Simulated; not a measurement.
Molecule: sum formula Si₂N₂H₈, charge 0, multiplicity 1. SMILES: N[SiH2][SiH2]N

Atoms: N1, Si2, Si3, N4, H5, H6, H7, H8, H9, H10, H11, H12. Bonds: N1-Si2, N1-H5, N1-H6, Si2-Si3, Si2-H7, Si2-H8, Si3-N4, Si3-H9, Si3-H10, N4-H11, N4-H12.

Optimised bond lengths (Å) and angles (degrees) at several levels: PBE/def2-TZVP with the program; r2SCAN/def2-TZVP with the program; PBE0/def2-TZVP with the program.

```csv
coordinate,PBE/def2-TZVP,r2SCAN/def2-TZVP,PBE0/def2-TZVP
N1-Si2,1.746,___,1.730
N1-H5,1.018,___,1.008
Si2-Si3,2.363,2.353,2.353
Si2-H7,1.499,___,1.490
Si2-H8,1.508,1.497,1.497
Si3-N4,1.746,___,1.730
Si2-N1-H5,119.1,___,120.1
Si2-N1-H6,116.7,___,117.9
```

Task: Some entries are withheld; supply them.

Result: 
- N1-Si2, r2SCAN/def2-TZVP: 1.733
- N1-H5, r2SCAN/def2-TZVP: 1.010
- Si2-H7, r2SCAN/def2-TZVP: 1.489
- Si3-N4, r2SCAN/def2-TZVP: 1.733
- Si2-N1-H5, r2SCAN/def2-TZVP: 119.8
- Si2-N1-H6, r2SCAN/def2-TZVP: 117.4
